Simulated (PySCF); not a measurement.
A geometry optimisation, step by step.

C6H11NO2.
Bonds: O1–N2 (double), N2–O3, N2–C4, C4–C5, C5–C6, C6–C7, C7–C8, C8–C9, C4–C9. Hydrogens: H10 on C4; H11, H12 on C5; H13, H14 on C6; H15, H16 on C7; H17, H18 on C8; H19, H20 on C9.
Bond orders are those of one Lewis drawing.

Computed by this run: PBE0-D3(BJ)/def2-SVP geometry optimisation, gas phase in PySCF; density fitting, grid level 1; the optimiser is geomeTRIC in internal coordinates, started from a GFN2-xTB structure with every atom displaced at random (about 0.01 Å). The frame can shift and turn from step to step; on so coarse a grid that alone can change the energy by a few meV, and forces under 0.02 eV/Å are noise.

Step 0: E = -11961.6060 eV, largest atomic force 3.002 eV/Å
```
atom  x, y, z in Å  |  force x, y, z in eV/Å
O1      2.320    0.501    1.676   -0.367   0.230   0.495
N2      2.380    0.134    0.529    0.740  -0.075   0.298
O3      3.398   -0.096   -0.059    1.172  -0.191  -0.610
C4      1.157   -0.067   -0.215   -2.774   0.337   1.098
C5      0.287   -1.128    0.510    0.117   0.482   0.175
C6     -1.055   -1.304   -0.185    0.083   0.264   0.714
C7     -1.796    0.012   -0.256   -0.188   0.361  -0.463
C8     -0.955    1.068   -0.989   -0.643  -0.023   1.386
C9      0.369    1.264   -0.264    0.266  -0.877  -1.495
H10     1.398   -0.419   -1.201    0.467  -0.123  -0.691
H11     0.119   -0.789    1.556    0.160  -0.067  -0.333
H12     0.839   -2.068    0.558    0.177  -0.354   0.016
H13    -1.671   -2.038    0.349    0.061  -0.202   0.081
H14    -0.899   -1.687   -1.186    0.062  -0.308  -0.700
H15    -2.759   -0.140   -0.775    0.022   0.106   0.080
H16    -2.026    0.378    0.762   -0.016  -0.069  -0.054
H17    -1.503    2.024   -1.015    0.066  -0.008  -0.081
H18    -0.808    0.749   -2.008    0.242  -0.168  -0.838
H19     0.208    1.616    0.736   -0.082   0.306   0.951
H20     0.945    2.004   -0.816    0.433   0.378  -0.030
```

Step 1: E = -11961.7803 eV, largest atomic force 0.428 eV/Å
```
atom  x, y, z in Å  |  force x, y, z in eV/Å
O1      2.887    0.986    1.837    0.140  -0.024  -0.040
N2      2.945    0.603    0.690   -0.239  -0.002  -0.172
O3      3.955    0.375    0.065   -0.121   0.051   0.146
C4      1.623    0.397   -0.019    0.405  -0.111  -0.084
C5      0.833   -0.683    0.706   -0.007  -0.043  -0.018
C6     -0.524   -0.878    0.040    0.011  -0.052  -0.149
C7     -1.298    0.432   -0.046   -0.027   0.005   0.076
C8     -0.486    1.511   -0.751    0.011  -0.054  -0.259
C9      0.871    1.715   -0.089   -0.078   0.104   0.297
H10     1.916    0.058   -1.028   -0.052   0.042   0.137
H11     0.706   -0.368    1.754   -0.015   0.018   0.018
H12     1.406   -1.626    0.718   -0.016   0.048  -0.019
H13    -1.102   -1.636    0.590   -0.012  -0.017   0.023
H14    -0.379   -1.282   -0.981    0.004   0.028   0.104
H15    -2.256    0.275   -0.566   -0.010   0.006   0.003
H16    -1.547    0.772    0.976   -0.008   0.006  -0.022
H17    -1.035    2.465   -0.769   -0.012   0.012   0.002
H18    -0.335    1.218   -1.811   -0.030   0.062   0.151
H19     0.734    2.086    0.946    0.056  -0.062  -0.190
H20     1.469    2.465   -0.630    0.001  -0.020  -0.005
```

Step 2: E = -11961.7789 eV, largest atomic force 0.377 eV/Å
```
atom  x, y, z in Å  |  force x, y, z in eV/Å
O1      2.913    0.988    1.834   -0.366   0.039   0.080
N2      2.942    0.609    0.686    0.285   0.031   0.166
O3      3.959    0.389    0.072   -0.106  -0.098  -0.339
C4      1.626    0.395   -0.019    0.199  -0.005   0.046
C5      0.833   -0.684    0.704   -0.006  -0.005   0.026
C6     -0.525   -0.880    0.038   -0.001   0.002  -0.033
C7     -1.302    0.430   -0.047    0.001  -0.005   0.020
C8     -0.489    1.510   -0.752    0.015  -0.018  -0.048
C9      0.868    1.712   -0.086   -0.042   0.040   0.055
H10     1.917    0.059   -1.025   -0.003   0.007   0.016
H11     0.703   -0.368    1.752    0.002   0.003  -0.001
H12     1.406   -1.625    0.714   -0.002   0.000  -0.003
H13    -1.102   -1.639    0.589    0.008   0.003   0.008
H14    -0.378   -1.285   -0.980   -0.001   0.005   0.010
H15    -2.261    0.273   -0.566   -0.001  -0.003   0.001
H16    -1.551    0.771    0.974   -0.001  -0.002  -0.004
H17    -1.039    2.464   -0.769    0.003   0.002   0.012
H18    -0.339    1.222   -1.809    0.000   0.012   0.022
H19     0.735    2.081    0.946    0.012  -0.008  -0.023
H20     1.466    2.463   -0.626    0.004  -0.001  -0.008
```

Step 3: E = -11961.7846 eV, largest atomic force 0.137 eV/Å
```
atom  x, y, z in Å  |  force x, y, z in eV/Å
O1      2.901    0.989    1.835   -0.113   0.014   0.018
N2      2.942    0.609    0.686    0.029  -0.008   0.039
O3      3.953    0.387    0.063   -0.013  -0.023  -0.108
C4      1.627    0.395   -0.018    0.132  -0.001   0.035
C5      0.834   -0.684    0.704   -0.017   0.002   0.023
C6     -0.524   -0.881    0.038   -0.003   0.004  -0.019
C7     -1.301    0.430   -0.047    0.004  -0.005   0.015
C8     -0.488    1.510   -0.752    0.014  -0.012  -0.026
C9      0.869    1.713   -0.085   -0.047   0.023   0.026
H10     1.918    0.060   -1.023   -0.010   0.002  -0.002
H11     0.704   -0.368    1.752    0.002   0.002  -0.005
H12     1.407   -1.625    0.715    0.001  -0.006  -0.003
H13    -1.101   -1.639    0.590    0.007   0.004   0.006
H14    -0.377   -1.285   -0.980    0.000   0.001  -0.001
H15    -2.260    0.273   -0.566   -0.001  -0.003   0.001
H16    -1.550    0.770    0.974   -0.001  -0.001  -0.002
H17    -1.038    2.464   -0.768    0.002   0.001   0.012
H18    -0.337    1.223   -1.808    0.002   0.006   0.004
H19     0.736    2.081    0.946    0.006  -0.001  -0.002
H20     1.467    2.463   -0.625    0.004  -0.001  -0.010
```

Step 4: E = -11961.7854 eV, largest atomic force 0.047 eV/Å
```
atom  x, y, z in Å  |  force x, y, z in eV/Å
O1      2.893    0.991    1.833   -0.002  -0.007   0.016
N2      2.940    0.611    0.685   -0.037   0.021  -0.019
O3      3.950    0.395    0.058    0.020  -0.009  -0.010
C4      1.629    0.396   -0.019    0.038  -0.003   0.028
C5      0.836   -0.685    0.704   -0.009   0.002   0.004
C6     -0.522   -0.882    0.037   -0.002   0.002   0.002
C7     -1.300    0.427   -0.046    0.001  -0.003  -0.002
C8     -0.488    1.509   -0.751    0.003  -0.001   0.006
C9      0.868    1.713   -0.083   -0.013   0.005  -0.011
H10     1.918    0.061   -1.024   -0.008  -0.002  -0.011
H11     0.706   -0.369    1.752    0.001   0.000  -0.004
H12     1.409   -1.625    0.714    0.002  -0.004   0.000
H13    -1.097   -1.641    0.590    0.003   0.001   0.001
H14    -0.375   -1.286   -0.980    0.000  -0.001  -0.006
H15    -2.259    0.270   -0.565    0.000  -0.002   0.000
H16    -1.549    0.768    0.975    0.000  -0.001   0.000
H17    -1.039    2.462   -0.765    0.000   0.000   0.006
H18    -0.337    1.224   -1.807    0.001  -0.001  -0.007
H19     0.736    2.080    0.948   -0.001   0.003   0.010
H20     1.465    2.463   -0.624    0.002  -0.001  -0.003
```

Step 5: E = -11961.7855 eV, largest atomic force 0.040 eV/Å
```
atom  x, y, z in Å  |  force x, y, z in eV/Å
O1      2.892    0.989    1.834    0.013   0.009   0.000
N2      2.940    0.614    0.684   -0.023  -0.033  -0.004
O3      3.950    0.398    0.056    0.009   0.016   0.005
C4      1.629    0.397   -0.019    0.008   0.010   0.008
C5      0.837   -0.684    0.703   -0.001   0.000  -0.001
C6     -0.520   -0.883    0.036    0.002   0.000   0.001
C7     -1.300    0.425   -0.046    0.000  -0.001  -0.003
C8     -0.490    1.509   -0.750   -0.001   0.002   0.004
C9      0.866    1.714   -0.082   -0.001  -0.001  -0.008
H10     1.917    0.064   -1.026   -0.004   0.000  -0.004
H11     0.707   -0.369    1.751    0.000   0.000  -0.001
H12     1.411   -1.624    0.713    0.002   0.000   0.000
H13    -1.094   -1.643    0.589    0.001  -0.001  -0.001
H14    -0.373   -1.286   -0.981    0.000   0.000  -0.002
H15    -2.259    0.267   -0.564    0.001   0.000   0.000
H16    -1.549    0.764    0.975    0.000  -0.001   0.001
H17    -1.042    2.461   -0.762   -0.001  -0.001   0.002
H18    -0.338    1.225   -1.807    0.000   0.001  -0.002
H19     0.734    2.080    0.949   -0.002   0.001   0.004
H20     1.462    2.465   -0.624    0.000  -0.001   0.001
```

Step 6: E = -11961.7855 eV, largest atomic force under 0.02 eV/Å
```
atom  x, y, z in Å  |  force x, y, z in eV/Å
O1      2.892    0.989    1.834    0.009  -0.001  -0.005
N2      2.940    0.616    0.683    0.003  -0.007  -0.004
O3      3.950    0.406    0.053   -0.005   0.008   0.011
C4      1.630    0.399   -0.019   -0.013   0.001  -0.003
C5      0.839   -0.685    0.702    0.003   0.000  -0.006
C6     -0.518   -0.884    0.035    0.002  -0.002   0.001
C7     -1.300    0.423   -0.046    0.000   0.000  -0.001
C8     -0.491    1.508   -0.748   -0.002   0.001   0.001
C9      0.864    1.714   -0.081    0.008  -0.002   0.000
H10     1.916    0.067   -1.027    0.000   0.000   0.003
H11     0.708   -0.370    1.751   -0.001  -0.001   0.001
H12     1.414   -1.624    0.712    0.001   0.002   0.001
H13    -1.091   -1.646    0.588   -0.001  -0.002  -0.002
H14    -0.370   -1.287   -0.983    0.001   0.001   0.001
H15    -2.259    0.263   -0.564    0.001   0.000   0.000
H16    -1.549    0.760    0.976   -0.001  -0.001   0.001
H17    -1.045    2.460   -0.758   -0.001  -0.001   0.000
H18    -0.340    1.226   -1.806   -0.002   0.002   0.002
H19     0.733    2.080    0.951   -0.001   0.000  -0.002
H20     1.459    2.467   -0.622   -0.002   0.000   0.003
```

**Question.** Summarise the path.

**Answer.** The energy falls by 4.14 kcal/mol from step 0 to step 6; nine tenths of that is first reached at step 1. It rises by more than 0.2 meV at step 2. The largest force goes from 3.002 to under 0.02 eV/Å. Among the bonds N2–C4 changes most, from 1.445 to 1.502 Å; the atoms move by 0.033 Å rms after alignment.

The cost below is that of the whole optimisation. Time: 1.9 min wall; peak memory 0.79 GiB. Hardware: Arm Neoverse V1, one thread (shared host).
